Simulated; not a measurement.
Reactions of C₄H₇FS, SMILES `CC=C(F)CS`.

Calculated with an electronic-structure code (gas phase, PBE0-D4/def2-TZVP geometries, no zero-point term in ΔE). CCSD(T)/CBS is the MP2 limit (def2-TZVPP, def2-QZVPP) plus CCSD(T) − MP2 in def2-TZVPP, frozen cores. This one scheme is used for every species, atoms too. Double bonds are as drawn, so ΔE can hold a change between cis and trans. Functionals use def2-TZVPP. No spin–orbit coupling; open shells (•) take unrestricted orbitals. Spin–orbit coupling would lower the free atoms: a little for C, F, S. One conformer a species, not always the lowest.

```json
{"reaction": "`C/C=C(\\F)CS` + CH₃OH → `C/C=C(\\F)OC` + CH₃SH", "PBE0-D4 (eV)": "0.14"}
{"reaction": "`C/C=C(\\F)CS` → `C/C=C(\\F)SC`", "PBE0-D4 (eV)": "0.07"}
{"reaction": "`C/C=C(\\F)CS` + CH₃SH → `CSCS` + `C/C=C\\F`", "PBE0-D4 (eV)": "0.18"}
{"reaction": "`C/C=C(\\F)CS` + H₂ → `C/C=C(/C)F` + H₂S", "PBE0-D4 (eV)": "-0.78"}
{"reaction": "`C/C=C(\\F)CS` + `CBBO` → `CBBOC` + `C=C(F)CS`", "PBE0-D4 (eV)": "0.62"}
{"reaction": "`C/C=C(\\F)CS` + H–F → `C/C=C(\\F)CF` + H₂S", "PBE0-D4 (eV)": "0.41"}
{"reaction": "`C/C=C(\\F)CS` → 4 C• + F• + 7 H• + S•", "PBE0-D4 (eV)": "53.67"}
{"reaction": "`C/C=C(\\F)CS` + `[SiH3]N[SiH2]Cl` → `CN([SiH3])[SiH2]Cl` + `C=C(F)CS`", "PBE0-D4 (eV)": "0.52"}
{"reaction": "`C/C=C(\\F)CS` → `C=CCC(F)S`", "PBE0-D4 (eV)": "0.27"}
{"reaction": "`C/C=C(\\F)CS` + H₂ → `C=C(F)CS` + CH₄", "PBE0-D4 (eV)": "-0.59"}
```

Question: Give the CCSD(T)/CBS values in the same order. (Estimate.)

Answer: the program gave: 0.21, 0.10, 0.18, -0.78, 0.61, 0.47, 53.10, 0.51, 0.18, -0.60 eV.

Largest T1 diagnostic: 0.013, for `CBBOC`.

Wall-clock times of runs on species here (2 to 13 atoms): PBE0-D4/def2-TZVPP single point (19 runs), 0.05 to 5.5 s each on 2 to 4 threads, plus one NVIDIA H100 GPU for 3 of the runs; PBE0-D4/def2-TZVP vibrational analysis (14 runs), 0.15 s to 4.8 min each on 2 to 4 threads. They ran on various AMD EPYC, Arm Neoverse and Intel Xeon processors (where recorded). Some hosts and some GPUs were shared with other jobs. The program was a development build.
